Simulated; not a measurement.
All-electron atom: the mercury ion Hg9+ in [Xe] 4f14 5d3. Calculated with a radial shooting solver on a logarithmic mesh with Libxc functionals: Dirac Kohn-Sham, LDA (Slater exchange, VWN5 correlation), spin-unpolarised, spherical densities, point nucleus; open shells fill j = l - 1/2 first.

Normalised radial functions P(r) = r R(r) (large component), r in bohr:

| r | 4f7/2 | 5p3/2 | 5d5/2 |
|---|---|---|---|
| 0.0006267 | 0.0000 | 0.0007 | 0.0000 |
| 0.0008291 | 0.0000 | 0.0011 | 0.0000 |
| 0.001088 | 0.0000 | 0.0019 | 0.0000 |
| 0.00144 | 0.0000 | 0.0032 | 0.0000 |
| 0.00189 | 0.0000 | 0.0053 | 0.0000 |
| 0.002501 | 0.0000 | 0.0089 | 0.0001 |
| 0.003283 | 0.0000 | 0.0144 | 0.0002 |
| 0.004343 | 0.0000 | 0.0236 | 0.0005 |
| 0.005701 | 0.0000 | 0.0376 | 0.0010 |
| 0.007543 | 0.0000 | 0.0595 | 0.0021 |
| 0.009901 | 0.0001 | 0.0907 | 0.0044 |
| 0.0131 | 0.0004 | 0.1353 | 0.0093 |
| 0.0172 | 0.0010 | 0.1907 | 0.0186 |
| 0.02275 | 0.0027 | 0.2542 | 0.0368 |
| 0.0301 | 0.0071 | 0.3074 | 0.0695 |
| 0.03951 | 0.0176 | 0.3188 | 0.1216 |
| 0.05228 | 0.0429 | 0.2472 | 0.2000 |
| 0.06862 | 0.0959 | 0.0682 | 0.2918 |
| 0.0908 | 0.2037 | -0.2003 | 0.3690 |
| 0.1192 | 0.3877 | -0.4185 | 0.3647 |
| 0.1577 | 0.6743 | -0.3990 | 0.2073 |
| 0.207 | 1.0182 | -0.0425 | -0.1007 |
| 0.2739 | 1.3386 | 0.4691 | -0.4419 |
| 0.3595 | 1.4804 | 0.6536 | -0.5557 |
| 0.4756 | 1.3669 | 0.2199 | -0.2747 |
| 0.6243 | 1.0470 | -0.5641 | 0.2960 |
| 0.826 | 0.6399 | -1.1353 | 0.8598 |
| 1.093 | 0.3002 | -1.0958 | 1.0655 |
| 1.435 | 0.1043 | -0.6569 | 0.8522 |
| 1.898 | 0.0226 | -0.2333 | 0.4404 |
| 2.491 | 0.0029 | -0.0471 | 0.1413 |
| 3.297 | 0.0002 | -0.0042 | 0.0230 |

4f7/2: eigenvalue -243.68 eV, 0 radial nodes, <r> = 0.481 bohr, 90 % of the charge inside 0.767 bohr. 5p3/2: eigenvalue -202.54 eV, 3 radial nodes at r = 0.0741, 0.212, 0.516 bohr, <r> = 1.00 bohr, 90 % of the charge inside 1.43 bohr. 5d5/2 (empty): eigenvalue -141.44 eV, 2 radial nodes at r = 0.191, 0.547 bohr, <r> = 1.19 bohr, 90 % of the charge inside 1.72 bohr.

Time and hardware: the run behind this took 0.2 s of wall time on one thread of Intel Xeon Platinum 8488C. The host was shared with other jobs.
